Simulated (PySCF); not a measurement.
PySCF input file for Si(F)2(H)(NCO) (CHF₂NOSi), SMILES [SiH](N=C=O)(F)F, r2SCAN/def2-TZVP. The structure is a stationary point at B3LYP-D3(BJ)/def2-SVP. This is a generated structure with no PubChem entry under its InChIKey; it may be hypothetical. One conformer was computed; it need not be the lowest.

```python
import numpy as np
from pyscf import gto, scf, dft, lo
from pyscf.data import radii
from pyscf.prop.polarizability import rks as pol

mol = gto.M(
    atom='''
    Si   -0.92512266   -0.36351271    0.00000000
    F    -1.53119698    0.37369403    1.29465980
    F    -1.53119698    0.37369403   -1.29465980
    N     0.75934313   -0.17346635   -0.00000000
    C     1.94838084    0.00410906   -0.00000000
    O     3.10352209    0.16597187    0.00000000
    H    -1.32060075   -1.77547946    0.00000001
    ''',
    basis='def2-TZVP',
    charge=0,
    spin=0,
    symmetry=True,
    max_memory=1600,
    verbose=4,
)
mf = dft.RKS(mol, xc='r2scan').density_fit(auxbasis='def2-universal-jkfit')
mf.grids.level = 4
mf.conv_tol = 1e-10
mf.max_cycle = 100
mf.kernel()
mf.analyze()

# [left out here: the lines that compute and print the populations, bond orders and multipoles]
```

It prints:

```
[...]
MO #126 (A' #82), energy= 3.22117570411393 occ= 0
MO #127 (A" #45), energy= 3.22383645495006 occ= 0
MO #128 (A" #46), energy= 3.28125862618239 occ= 0
MO #129 (A' #83), energy= 3.29592487066807 occ= 0
MO #130 (A" #47), energy= 3.32020453903402 occ= 0
MO #131 (A' #84), energy= 3.36892154997187 occ= 0
MO #132 (A' #85), energy= 3.44683346258601 occ= 0
MO #133 (A' #86), energy= 3.65004112079908 occ= 0
MO #134 (A' #87), energy= 3.67162698870539 occ= 0
MO #135 (A" #48), energy= 3.72656561311048 occ= 0
MO #136 (A' #88), energy= 3.78462923288899 occ= 0
MO #137 (A" #49), energy= 3.78617489233137 occ= 0
MO #138 (A' #89), energy= 3.93776489039969 occ= 0
MO #139 (A" #50), energy= 3.98415564915724 occ= 0
MO #140 (A" #51), energy= 4.06216364079593 occ= 0
MO #141 (A' #90), energy= 4.07022906608604 occ= 0
MO #142 (A' #91), energy= 4.47558088632229 occ= 0
MO #143 (A' #92), energy= 4.48385392362586 occ= 0
MO #144 (A" #52), energy= 4.49083935540757 occ= 0
MO #145 (A' #93), energy= 4.62648783460881 occ= 0
MO #146 (A" #53), energy= 4.63622691154842 occ= 0
MO #147 (A' #94), energy= 4.86688475716798 occ= 0
MO #148 (A' #95), energy= 5.0886949888602 occ= 0
MO #149 (A" #54), energy= 5.09169294518298 occ= 0
MO #150 (A" #55), energy= 5.1972698998097 occ= 0
MO #151 (A' #96), energy= 5.19728367738183 occ= 0
MO #152 (A' #97), energy= 5.51615650669609 occ= 0
MO #153 (A" #56), energy= 5.52181592431394 occ= 0
MO #154 (A' #98), energy= 5.6100779337243 occ= 0
MO #155 (A' #99), energy= 5.72272496823555 occ= 0
MO #156 (A" #57), energy= 5.72286979049979 occ= 0
MO #157 (A' #100), energy= 5.97861966602563 occ= 0
MO #158 (A' #101), energy= 6.17881911158351 occ= 0
MO #159 (A" #58), energy= 6.26842977994517 occ= 0
MO #160 (A' #102), energy= 6.3443038237416 occ= 0
MO #161 (A" #59), energy= 6.3444154798553 occ= 0
MO #162 (A' #103), energy= 6.54234160803086 occ= 0
MO #163 (A" #60), energy= 6.67572810651233 occ= 0
MO #164 (A' #104), energy= 6.67658254115794 occ= 0
MO #165 (A" #61), energy= 6.92430067521779 occ= 0
MO #166 (A" #62), energy= 6.93103094164179 occ= 0
MO #167 (A' #105), energy= 6.93499596276226 occ= 0
MO #168 (A" #63), energy= 6.93852276410039 occ= 0
MO #169 (A' #106), energy= 6.94551861482486 occ= 0
MO #170 (A" #64), energy= 6.94574227782703 occ= 0
MO #171 (A' #107), energy= 6.95011999880645 occ= 0
MO #172 (A' #108), energy= 6.96051690722456 occ= 0
MO #173 (A" #65), energy= 6.96181819618562 occ= 0
MO #174 (A" #66), energy= 6.98494323218413 occ= 0
MO #175 (A" #67), energy= 7.00453912193696 occ= 0
MO #176 (A' #109), energy= 7.00986711096128 occ= 0
MO #177 (A' #110), energy= 7.01802397929635 occ= 0
MO #178 (A' #111), energy= 7.03526212032317 occ= 0
MO #179 (A' #112), energy= 7.18564350568874 occ= 0
MO #180 (A' #113), energy= 7.28244960303953 occ= 0
MO #181 (A" #68), energy= 7.32395494400951 occ= 0
MO #182 (A' #114), energy= 7.42173241746669 occ= 0
MO #183 (A" #69), energy= 8.33287852111204 occ= 0
MO #184 (A" #70), energy= 8.36150944132155 occ= 0
MO #185 (A' #115), energy= 8.37138960885957 occ= 0
MO #186 (A' #116), energy= 8.42355410864612 occ= 0
MO #187 (A' #117), energy= 8.6377791838238 occ= 0
MO #188 (A" #71), energy= 8.64019445373023 occ= 0
MO #189 (A" #72), energy= 8.67054337647093 occ= 0
MO #190 (A' #118), energy= 8.69784763720013 occ= 0
MO #191 (A' #119), energy= 8.76014488170063 occ= 0
MO #192 (A" #73), energy= 8.92721728022704 occ= 0
MO #193 (A' #120), energy= 11.6863723194469 occ= 0
MO #194 (A' #121), energy= 23.9774514933514 occ= 0
MO #195 (A' #122), energy= 32.7642686131463 occ= 0
MO #196 (A' #123), energy= 44.1858988491344 occ= 0
MO #197 (A' #124), energy= 56.9182018627267 occ= 0
MO #198 (A" #74), energy= 56.9540194827209 occ= 0
 ** Mulliken pop on meta-lowdin orthogonal AOs  **
 ** Mulliken pop  **
pop of  0 Si 1s           1.99998
pop of  0 Si 2s           1.99974
pop of  0 Si 3s           0.82367
pop of  0 Si 4s           0.00997
pop of  0 Si 5s           0.00048
pop of  0 Si 2px          1.99991
pop of  0 Si 2py          1.99991
pop of  0 Si 2pz          1.99991
pop of  0 Si 3px          0.51328
pop of  0 Si 3py          0.67129
pop of  0 Si 3pz          0.40384
pop of  0 Si 4px          0.01030
pop of  0 Si 4py          0.01748
pop of  0 Si 4pz          0.01355
pop of  0 Si 5px          0.00233
pop of  0 Si 5py          0.00096
pop of  0 Si 5pz          0.00256
pop of  0 Si 6px          0.00021
pop of  0 Si 6py          0.00009
pop of  0 Si 6pz          0.00017
pop of  0 Si 3dxy         0.01347
pop of  0 Si 3dyz         0.01029
pop of  0 Si 3dz^2        0.01560
pop of  0 Si 3dxz         0.01498
pop of  0 Si 3dx2-y2      0.01452
pop of  0 Si 4dxy         0.00225
pop of  0 Si 4dyz         0.00312
pop of  0 Si 4dz^2        0.00467
pop of  0 Si 4dxz         0.00392
pop of  0 Si 4dx2-y2      0.00382
pop of  0 Si 4f-3         0.00052
pop of  0 Si 4f-2         0.00031
pop of  0 Si 4f-1         0.00072
pop of  0 Si 4f+0         0.00180
pop of  0 Si 4f+1         0.00057
pop of  0 Si 4f+2         0.00119
pop of  0 Si 4f+3         0.00074
pop of  1 F 1s            1.99996
pop of  1 F 2s            1.84736
pop of  1 F 3s            0.00213
pop of  1 F 4s            0.00046
pop of  1 F 5s            0.00006
pop of  1 F 2px           1.89930
pop of  1 F 2py           1.89176
pop of  1 F 2pz           1.83060
pop of  1 F 3px           0.00126
pop of  1 F 3py           0.00168
pop of  1 F 3pz           0.00058
pop of  1 F 4px           0.00055
pop of  1 F 4py           0.00058
pop of  1 F 4pz           0.00125
pop of  1 F 3dxy          0.00099
pop of  1 F 3dyz          0.00270
pop of  1 F 3dz^2         0.00260
pop of  1 F 3dxz          0.00229
pop of  1 F 3dx2-y2       0.00078
pop of  1 F 4dxy          0.00018
pop of  1 F 4dyz          0.00050
pop of  1 F 4dz^2         0.00046
pop of  1 F 4dxz          0.00041
pop of  1 F 4dx2-y2       0.00014
pop of  1 F 4f-3          0.00001
pop of  1 F 4f-2          0.00007
pop of  1 F 4f-1          0.00008
pop of  1 F 4f+0          0.00005
pop of  1 F 4f+1          0.00007
pop of  1 F 4f+2          0.00004
pop of  1 F 4f+3          0.00001
pop of  2 F 1s            1.99996
pop of  2 F 2s            1.84736
pop of  2 F 3s            0.00213
pop of  2 F 4s            0.00046
pop of  2 F 5s            0.00006
pop of  2 F 2px           1.89930
pop of  2 F 2py           1.89176
pop of  2 F 2pz           1.83060
pop of  2 F 3px           0.00126
pop of  2 F 3py           0.00168
pop of  2 F 3pz           0.00058
pop of  2 F 4px           0.00055
pop of  2 F 4py           0.00058
pop of  2 F 4pz           0.00125
pop of  2 F 3dxy          0.00099
pop of  2 F 3dyz          0.00270
pop of  2 F 3dz^2         0.00260
pop of  2 F 3dxz          0.00229
pop of  2 F 3dx2-y2       0.00078
pop of  2 F 4dxy          0.00018
pop of  2 F 4dyz          0.00050
pop of  2 F 4dz^2         0.00046
pop of  2 F 4dxz          0.00041
pop of  2 F 4dx2-y2       0.00014
pop of  2 F 4f-3          0.00001
pop of  2 F 4f-2          0.00007
pop of  2 F 4f-1          0.00008
pop of  2 F 4f+0          0.00005
pop of  2 F 4f+1          0.00007
pop of  2 F 4f+2          0.00004
pop of  2 F 4f+3          0.00001
pop of  3 N 1s            1.99992
pop of  3 N 2s            1.27172
pop of  3 N 3s            0.00563
pop of  3 N 4s            0.00191
pop of  3 N 5s            0.00023
pop of  3 N 2px           1.28192
pop of  3 N 2py           1.46872
pop of  3 N 2pz           1.46932
pop of  3 N 3px           0.00278
pop of  3 N 3py           0.00627
pop of  3 N 3pz           0.00558
pop of  3 N 4px           0.00289
pop of  3 N 4py           0.00053
pop of  3 N 4pz           0.00053
pop of  3 N 3dxy          0.00051
pop of  3 N 3dyz          0.00005
pop of  3 N 3dz^2         0.00169
pop of  3 N 3dxz          0.00052
pop of  3 N 3dx2-y2       0.00444
pop of  3 N 4dxy          0.00039
pop of  3 N 4dyz          0.00004
pop of  3 N 4dz^2         0.00020
pop of  3 N 4dxz          0.00042
pop of  3 N 4dx2-y2       0.00046
pop of  3 N 4f-3          0.00108
pop of  3 N 4f-2          0.00006
pop of  3 N 4f-1          0.00008
pop of  3 N 4f+0          0.00042
pop of  3 N 4f+1          0.00088
pop of  3 N 4f+2          0.00064
pop of  3 N 4f+3          0.00141
pop of  4 C 1s            1.99991
pop of  4 C 2s            0.79703
pop of  4 C 3s            0.01420
pop of  4 C 4s            0.00121
pop of  4 C 5s            0.00038
pop of  4 C 2px           0.91723
pop of  4 C 2py           0.85204
pop of  4 C 2pz           0.84882
pop of  4 C 3px           0.01889
pop of  4 C 3py           0.00570
pop of  4 C 3pz           0.00534
pop of  4 C 4px           0.00137
pop of  4 C 4py           0.00031
pop of  4 C 4pz           0.00023
pop of  4 C 3dxy          0.00579
pop of  4 C 3dyz          0.00014
pop of  4 C 3dz^2         0.00057
pop of  4 C 3dxz          0.00598
pop of  4 C 3dx2-y2       0.00203
pop of  4 C 4dxy          0.00032
pop of  4 C 4dyz          0.00001
pop of  4 C 4dz^2         0.00007
pop of  4 C 4dxz          0.00033
pop of  4 C 4dx2-y2       0.00023
pop of  4 C 4f-3          0.00179
pop of  4 C 4f-2          0.00008
pop of  4 C 4f-1          0.00014
pop of  4 C 4f+0          0.00060
pop of  4 C 4f+1          0.00191
pop of  4 C 4f+2          0.00091
pop of  4 C 4f+3          0.00293
pop of  5 O 1s            1.99995
pop of  5 O 2s            1.66463
pop of  5 O 3s            0.00997
pop of  5 O 4s            0.00051
pop of  5 O 5s            0.00008
pop of  5 O 2px           1.47829
pop of  5 O 2py           1.56662
pop of  5 O 2pz           1.56681
pop of  5 O 3px           0.00310
pop of  5 O 3py           0.00394
pop of  5 O 3pz           0.00392
pop of  5 O 4px           0.00043
pop of  5 O 4py           0.00030
pop of  5 O 4pz           0.00030
pop of  5 O 3dxy          0.00410
pop of  5 O 3dyz          0.00007
pop of  5 O 3dz^2         0.00266
pop of  5 O 3dxz          0.00370
pop of  5 O 3dx2-y2       0.00766
pop of  5 O 4dxy          0.00018
pop of  5 O 4dyz          0.00000
pop of  5 O 4dz^2         0.00019
pop of  5 O 4dxz          0.00015
pop of  5 O 4dx2-y2       0.00053
pop of  5 O 4f-3          0.00030
pop of  5 O 4f-2          0.00001
pop of  5 O 4f-1          0.00002
pop of  5 O 4f+0          0.00010
pop of  5 O 4f+1          0.00035
pop of  5 O 4f+2          0.00015
pop of  5 O 4f+3          0.00053
pop of  6 H 1s            1.10893
pop of  6 H 2s            0.00577
pop of  6 H 3s            0.00120
pop of  6 H 2px           0.00077
pop of  6 H 2py           0.00577
pop of  6 H 2pz           0.00030
 [note: PySCF takes these on meta-Lowdin orbitals]
 ** Mulliken atomic charges  **
charge of    0Si =      1.43783
charge of    1F =     -0.48892
charge of    2F =     -0.48892
charge of    3N =     -0.53123
charge of    4C =      0.51352
charge of    5O =     -0.31954
charge of    6H =     -0.12273
Dipole moment(X, Y, Z, Debye): -0.32287, -1.35675, -0.00000
Mulliken charges [ 0.7871 -0.3042 -0.3042 -0.2831  0.3376 -0.2099 -0.0233] spin [0. 0. 0. 0. 0. 0. 0.]
lowdin charges [ 0.0279  0.021   0.021   0.0756 -0.3183  0.2122 -0.0395] spin [0. 0. 0. 0. 0. 0. 0.]
meta_lowdin charges [ 1.4378 -0.4889 -0.4889 -0.5312  0.5135 -0.3195 -0.1227] spin [0. 0. 0. 0. 0. 0. 0.]
IAO charges [ 1.6101 -0.5244 -0.5244 -0.6183  0.5568 -0.3348 -0.165 ] spin [0. 0. 0. 0. 0. 0. 0.]
bond order Si1-F2: Mayer 1.137, Wiberg (Lowdin) 1.728
bond order Si1-F3: Mayer 1.137, Wiberg (Lowdin) 1.728
bond order Si1-N4: Mayer 1.128, Wiberg (Lowdin) 1.337
bond order Si1-C5: Mayer 0.059, Wiberg (Lowdin) 0.293
bond order N4-C5: Mayer 1.999, Wiberg (Lowdin) 2.441
bond order N4-O6: Mayer 0.211, Wiberg (Lowdin) 0.298
bond order C5-O6: Mayer 2.107, Wiberg (Lowdin) 2.856
bond order Si1-H7: Mayer 0.949, Wiberg (Lowdin) 0.919
dipole / D [-0.3229 -1.3568 -0.    ] traceless quadrupole (Buckingham) / D A [[-6.0814  2.0241  0.    ]
 [ 2.0241  5.5175  0.    ]
 [ 0.      0.      0.5639]]
ESP charges [ 0.7966 -0.2531 -0.2531 -0.4851  0.6117 -0.3342 -0.0828]
Isotropic polarizability 41.5554484276
Polarizability anisotropy 31.0428597204
```

The run converged.

Cost: about 225 core-seconds (a rough figure).
